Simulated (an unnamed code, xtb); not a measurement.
One start relaxed at several levels (xtb for GFN2-xTB, else the unnamed code in def2-TZVP; the unnamed code runs restricted): C2H12Si3 (intended: SMILES [SiH3]CC[SiH2][SiH3]), positions of C3 and Si5 exchanged.

```xyz
17

Si    -0.8902    -1.5781     2.1586
C      0.0838    -0.4137     1.0620
C      0.0707     2.3214    -1.5259
Si     0.9981     0.2887    -1.5007
Si     0.0081    -0.8580    -0.3971
H     -0.3361    -2.9354     2.0460
H     -0.7988    -1.1245     3.5541
H     -2.2984    -1.5851     1.7357
H      1.1400    -0.4090     1.4065
H     -0.3404     0.6062     1.1761
H     -1.0471    -0.8557    -0.7449
H      0.4225    -1.8831    -0.5037
H      1.0061    -0.2489    -2.8690
H      2.3793     0.3806    -1.0052
H     -1.3196     2.2148    -1.9921
H      0.8307     3.1945    -2.4324
H      0.0915     2.8853    -0.1682
```
Charge 0, spin multiplicity 1.

Bonds are judged by distance (1.2 times the sum of covalent radii, 1.32 for bridging hydrogen, 1.5 where pieces are held stiffly; atoms across a flat four-ring of two O, N, S or halogen bridges, and doubly bridged s-block atoms, are not joined).

```json
[
 {"level": "GFN2-xTB", "first stationary point": "very flat minimum (lowest mode 6 cm⁻¹; its symmetry is not resolved)", "lowering from it (kcal/mol)": "0.0", "final structure": "C[SiH2][SiH2]C[SiH3]", "point group": "C1", "C–Si bonds (Å)": "1.898 to 1.907", "Si–Si bonds (Å)": "2.316", "C–H bonds (Å)": "1.086 to 1.091", "lowest mode (cm⁻¹)": "6", "rough cost (core-s, shared machine)": "-"},
 {"level": "PBE", "first stationary point": "minimum", "lowering from it (kcal/mol)": "0.0", "final structure": "C[SiH2][SiH2]C[SiH3]", "point group": "C1", "C–Si bonds (Å)": "1.885 to 1.896", "Si–Si bonds (Å)": "2.355", "C–H bonds (Å)": "1.099 to 1.102", "lowest mode (cm⁻¹)": "35", "rough cost (core-s, shared machine)": "700"},
 {"level": "B3LYP (VWN5)", "first stationary point": "minimum", "lowering from it (kcal/mol)": "0.0", "final structure": "C[SiH2][SiH2]C[SiH3]", "point group": "C1", "C–Si bonds (Å)": "[?]", "Si–Si bonds (Å)": "[?]", "C–H bonds (Å)": "[?]", "lowest mode (cm⁻¹)": "38", "rough cost (core-s, shared machine)": "1000"}
]
```

Estimate the withheld B3LYP (VWN5) entries.


- B3LYP (VWN5), C–Si bonds (Å): 1.881 to 1.892
- B3LYP (VWN5), Si–Si bonds (Å): 2.357
- B3LYP (VWN5), C–H bonds (Å): 1.092 to 1.095

GFN2-xTB: Another start of this set ends 4.37 kcal/mol lower at this level (the intended structure, SMILES [SiH3]CC[SiH2][SiH3]; C1).
PBE: Another start of this set ends 0.85 kcal/mol lower at this level (C[SiH2]C[SiH2][SiH3]; C1).
B3LYP (VWN5): Another start of this set ends 0.76 kcal/mol lower at this level (C[SiH2]C[SiH2][SiH3]; C1).
